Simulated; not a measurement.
Calculated with an electronic-structure code (gas phase, PBE0-D4/def2-TZVP geometries, no zero-point term in ΔE). CCSD(T)/CBS is the MP2 limit (def2-TZVPP, def2-QZVPP) plus CCSD(T) − MP2 in def2-TZVPP, frozen cores. Functionals use def2-TZVPP. B3LYP here is the variant with VWN-RPA as its local correlation; programs differ in this. def2 core potentials past Kr. For In outer-core shells are correlated without core-valence functions, which leaves a few kJ/mol of doubt a bond. Each species was taken in one conformer, which may not be the lowest.

Reaction (redistribution): `[AlH2][B]1CC1` + `[SiH3]B[CH2][InH2]` → `[SiH3]BB1CC1` + `[AlH2][CH2][InH2]`

Q: Is it downhill or uphill in electronic energy at CCSD(T)/CBS, and by how much? (Estimate.)

A: The calculation gave: Uphill: ΔE = +2.8 kcal/mol.

Q: What do these levels give: r2SCAN-D4, PBE0-D4, B3LYP-D4, B2PLYP, HF/def2-TZVPP, MP2/def2-TZVPP, SCS-MP2/def2-TZVPP, CCSD/def2-TZVPP, HF/def2-QZVPP, MP2/def2-QZVPP, HF/CBS(def2), MP2/CBS(def2)? (An estimate is asked.)

A: the program gave: r2SCAN-D4 -1.1, PBE0-D4 0.8, B3LYP-D4 -1.9, B2PLYP -1.5, HF/def2-TZVPP -4.2, MP2/def2-TZVPP 2.2, SCS-MP2/def2-TZVPP 1.5, CCSD/def2-TZVPP 1.1, HF/def2-QZVPP -4.4, MP2/def2-QZVPP 2.7, HF/CBS(def2) -4.4, MP2/CBS(def2) 3.1 kcal/mol.

Largest T1 diagnostic among the species: 0.016.

From PBE to PBE0 (25 % exact exchange), in def2-TZVPP and without D4, ΔE moves by +1.0 kcal/mol. In def2-TZVPP, CCSD(T) changes the Hartree–Fock value by +6.2 kcal/mol (the triples alone add +0.8 kcal/mol) and MP2 changes it by +6.4 kcal/mol.

Wall-clock times of runs on species here (9 to 13 atoms): PBE0-D4/def2-TZVPP single point (4 runs), 2.6 to 4.1 s each; B3LYP-D4/def2-TZVPP single point (4 runs), 4 to 8 s each; PBE0-D4/def2-TZVP relaxation (4 runs), 23 to 50 s each; PBE0-D4/def2-TZVP vibrational analysis (3 runs), 1.8 to 4.7 min each. They ran on 2 to 4 threads of various AMD EPYC, Arm Neoverse and Intel Xeon processors. The hosts were shared with other jobs. The program was a development build.
